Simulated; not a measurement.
Gas-phase electronic energies from the program, PBE0-D4/def2-TZVP geometries. CBS: MP2 limit from def2 TZ/QZ plus the TZ coupled-cluster correction, frozen cores. Functionals use def2-TZVPP. Each species was taken in one conformer, which may not be the lowest.

Reaction (isomerisation): `CC(=N)C[SiH3]` → `CC(C)[Si]N`

(1) Is it downhill or uphill in electronic energy at CCSD(T)/CBS, and by how much? (Estimate.)

(2) What do these levels give: r2SCAN-D4, PBE, HF/def2-QZVPP, SCS-MP2/def2-QZVPP, MP2/CBS(def2), CCSD/CBS(def2)? (Best estimate.)

Largest T1 diagnostic among the species: 0.012.

Results:

(1) Computed: Downhill: ΔE = -38.5 kJ/mol.

(2) The calculation gave: r2SCAN-D4 -26.6, PBE -35.3, HF/def2-QZVPP -9.0, SCS-MP2/def2-QZVPP -30.6, MP2/CBS(def2) -40.1, CCSD/CBS(def2) -39.1 kJ/mol.

The D4 term adds −3.2 kJ/mol with B3LYP and −1.5 kJ/mol with PBE0; it sums over pairs of atoms, weighted by their polarisabilities, and B3LYP, whose exchange is more repulsive, gets the larger term. In def2-TZVPP, CCSD(T) changes the Hartree–Fock value by −25.6 kJ/mol (the triples alone add +0.6 kJ/mol) and MP2 changes it by −27.1 kJ/mol.

B3LYP here is the variant with VWN-RPA as its local correlation; programs differ in this.

Wall-clock times of runs on species here (14 atoms): PBE0-D4/def2-TZVPP single point (2 runs), 3.4 to 5.5 s each; MP2/def2-QZVPP single point (2 runs), 40 to 54 s each; PBE0-D4/def2-TZVP relaxation (2 runs), 47 to 94 s each; CCSD(T)/def2-TZVPP single point (2 runs), 4.3 to 5.3 min each. They ran on 4 threads of Arm Neoverse V1 or Arm Neoverse V2. The hosts were shared, and the program was a development build.
